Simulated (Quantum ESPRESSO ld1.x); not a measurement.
Values are calculated unless marked as measured or tabulated.
All-electron atom: the molybdenum ion Mo3+ in [Ar] 3d10 4s(up 1, down 0) 4p6 4d4 (not the ground configuration).

Code: ld1.x of Quantum ESPRESSO 7.5. Model: scalar-relativistic Kohn-Sham, LDA (Slater exchange, Perdew-Wang correlation), spin-polarised, spherical densities, point nucleus, Perdew-Zunger self-interaction correction; open shells are filled with parallel spins first.

Energy parts (Ry):
| part | energy |
|---|---|
| total | -8097.8440 |
| kinetic | 8349.4253 |
| electron-nucleus | -19405.6374 |
| Hartree | 3212.1182 |
| exchange-correlation | -253.7501 |

Orbitals (lengths in bohr, moments of r in powers of bohr; <r^-3> diverges for s and p1/2):
| orbital | occ. | eigenvalue (Ry) | <r^-3> | <r^4> | <r> |
|---|---|---|---|---|---|
| 1s up | 1 | -1480.0479 | - | 7.171e-06 | 0.03515 |
| 1s down | 1 | -1480.0282 | - | 7.171e-06 | 0.03515 |
| 2s up | 1 | -212.6381 | - | 0.001342 | 0.1539 |
| 2s down | 1 | -212.5827 | - | 0.001341 | 0.1539 |
| 2p up | 3 | -192.1747 | 2558 | 0.0009513 | 0.1338 |
| 2p down | 3 | -192.1289 | 2559 | 0.0009510 | 0.1338 |
| 3s up | 1 | -39.1607 | - | 0.06977 | 0.4301 |
| 3s down | 1 | -39.1083 | - | 0.06947 | 0.4299 |
| 3p up | 3 | -32.0918 | 424.9 | 0.07679 | 0.4315 |
| 3p down | 3 | -32.0358 | 425.1 | 0.07631 | 0.4311 |
| 3d up | 5 | -20.7327 | 56.80 | 0.08225 | 0.4142 |
| 3d down | 5 | -20.6659 | 56.88 | 0.08123 | 0.4136 |
| 4s up | 1 | -7.9566 | - | 2.725 | 1.091 |
| 4s down | 0 | -7.6650 | - | 2.730 | 1.089 |
| 4p up | 3 | -5.9591 | 65.51 | 4.216 | 1.201 |
| 4p down | 3 | -5.6632 | 65.78 | 4.298 | 1.203 |
| 4d up | 4 | -3.0659 | 5.484 | 13.76 | 1.558 |
| 4d down | 0 | -2.7857 | 5.261 | 15.85 | 1.597 |

The highest occupied level is 4d up at -41.714 eV. The configuration is held as typed, so some empty levels lie below it. Summed over all electrons, <r^2> = 26.58 bohr^2, which gives a Langevin (diamagnetic) susceptibility term of -21.1 x 10^-6 cm^3/mol.

Time and hardware: the run behind this needed 2.8 s of wall time on one thread (processor not recorded).
